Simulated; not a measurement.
Cn22+, configuration [Rn] 6d2 7s2 (not the ground configuration). All-electron calculation, scalar-relativistic Kohn-Sham, r2SCAN, spin-polarised, spherical densities, finite nucleus; open shells are filled with parallel spins first (spin-orbit coupling, left out, can overturn this in heavy ions); meta-GGA in the generalised Kohn-Sham scheme; Fermi nuclear charge, rms radius 6.07 fm (estimated from 0.836 A^(1/3) + 0.57 fm). Program: a radial shooting solver on a logarithmic mesh with Libxc functionals.

Normalised radial functions P(r) = r R(r), r in bohr:

```
   r/bohr * 6s down, o 6d down, + 7p up (the largest magnitude, 1.33, reaches the edge; | marks zero, & curves that meet)
 0.001936                             &    *
 0.003006                             o+   *
  0.00463                             o+  *
  0.00719                             o +*
  0.01116                            *o  +
  0.01733                        *    |o  +
  0.02691                      *      |  o+
  0.04146                           * |+    o
  0.06437                        +    |       *o
  0.09995                        +    |   o *
   0.1552                  *  o       |    +
    0.241                     o    *  |    +
   0.3712                   +         |           o     *
   0.5763                 *           |  +   o
   0.8948  *   o                      |          +
    1.389         +   o         *     |
    2.157                   +       o *
    3.323                             &
```

6s down: eigenvalue -632.55 eV, 5 radial nodes at r = 0.0101, 0.0446, 0.116, 0.251, 0.510 bohr, <r> = 0.801 bohr, 90 % of the charge inside 1.11 bohr. 6d down (empty): eigenvalue -423.92 eV, 3 radial nodes at r = 0.117, 0.293, 0.638 bohr, <r> = 1.02 bohr, 90 % of the charge inside 1.43 bohr. 7p up (empty): eigenvalue -306.27 eV, 5 radial nodes at r = 0.0451, 0.127, 0.277, 0.547, 1.04 bohr, <r> = 1.48 bohr, 90 % of the charge inside 2.02 bohr.

The calculation behind this took 0.43 s (wall time) on one thread (processor not recorded).
